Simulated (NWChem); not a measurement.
```csv
,SMILES,formula,geometry optimised at
A,O=[Si]=O,SiO2,PBE0/def2-SVP
B,FC(Br)Br,CHBr2F,PBE0/def2-SVP
C,Cl[Si](Cl)(C)Cl,CH3Cl3Si,PBE0/def2-SVP
D,C=NC,C2H5N,PBE0/def2-SVP
```

Question: Rank by dipole moment, lowest first, as NWChem gives it at PBE0/def2-TZVPD.

Answer: A (0.00 D), B (1.12 D), D (1.49 D), C (2.03 D)
